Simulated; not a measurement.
Reactions of `C[Si](O)(F)[SiH3]`.

Calculated with an electronic-structure code (gas phase, PBE0-D4/def2-TZVP geometries, no zero-point term in ΔE). CCSD(T)/CBS adds triple-zeta CCSD(T) − MP2 to the extrapolated MP2 energy (def2 sets, frozen cores). This one scheme is used for every species. Functionals use def2-TZVPP. Elements past krypton have def2 core potentials. For Mo, Y outer-core shells are correlated without core-valence functions, which leaves a few kJ/mol of doubt a bond. Each species was taken in one conformer, which may not be the lowest.

```
                                                                                                     reaction  CCSD(T)/CBS(def2) (kcal/mol)
                                              `C[Si](O)(F)[SiH3]` + `NCOC=O` → `C[Si](N)(O)F` + `O=COC[SiH3]`                             ?
`C[Si](O)(F)[SiH3]` + `[O]=[Mo]([OH])([OH])([Cl])[Cl]` → `C[O][Mo](=[O])([OH])([Cl])[Cl]` + `O[SiH](F)[SiH3]`                             ?
                                               `C[Si](O)(F)[SiH3]` + `CB(O)S` → `O[SiH](F)[SiH3]` + `COB(C)S`                          24.2
                                        `C[Si](O)(F)[SiH3]` + `BB[SiH2]C` → `B[Si](C)(F)[SiH3]` + `C[SiH2]BO`                           1.7
                          `C[Si](O)(F)[SiH3]` + `[F][Y]([F])[Cl]` → `O[Si](F)([SiH3])Cl` + `[CH3][Y]([F])[F]`                             ?
                          `C[Si](O)(F)[SiH3]` + `[OH][Al]([F])[SH]` → `C[O][Al]([F])[SH]` + `O[SiH](F)[SiH3]`                          27.0
                                                       `C[Si](O)(F)[SiH3]` + `BO` → `BO[SiH3]` + `C[SiH](O)F`                         -22.0
                                          `C[Si](O)(F)[SiH3]` + `NC(N)=CO` → `NC(N)=C[SiH3]` + `C[Si](O)(O)F`                         -59.3
                                                            `C[Si](O)(F)[SiH3]` + NH₃ → `C[Si](N)(O)F` + SiH₄                         -20.5
                                        `C[Si](O)(F)[SiH3]` + `BC(C)(C)F` → `B[Si](O)(F)[SiH3]` + `CC(C)(C)F`                          12.3
```

(1) Fill in the missing values. (Best estimate.)

Largest T1 diagnostic: 0.024, for `[O]=[Mo]([OH])([OH])([Cl])[Cl]`.

## Answers

(1) The program gave: `C[Si](O)(F)[SiH3]` + `NCOC=O` → `C[Si](N)(O)F` + `O=COC[SiH3]`: -26.8 kcal/mol; `C[Si](O)(F)[SiH3]` + `[O]=[Mo]([OH])([OH])([Cl])[Cl]` → `C[O][Mo](=[O])([OH])([Cl])[Cl]` + `O[SiH](F)[SiH3]`: +19.3 kcal/mol; `C[Si](O)(F)[SiH3]` + `[F][Y]([F])[Cl]` → `O[Si](F)([SiH3])Cl` + `[CH3][Y]([F])[F]`: +35.9 kcal/mol.

Wall times of runs on species here (4 to 14 atoms): PBE0-D4/def2-TZVPP single point (28 runs), 0.45 to 8 s each on 2 to 4 threads, plus one NVIDIA H100 GPU for one of the runs; PBE0-D4/def2-TZVP relaxation (28 runs), 2 s to 7.6 min each on 2 to 4 threads, plus one NVIDIA H100 GPU for 4 of the runs; CCSD(T)/def2-TZVPP single point (28 runs), 1 s to 10 min each on 2 to 4 threads, plus one NVIDIA H100 GPU for 4 of the runs; PBE0-D4/def2-TZVP vibrational analysis (21 runs), 7.5 s to 5 min each on 2 to 4 threads, plus one NVIDIA H100 GPU for 2 of the runs. They ran on various AMD EPYC, Arm Neoverse and Intel Xeon processors (where recorded). Some hosts and some GPUs were shared with other jobs. The program was a development build.
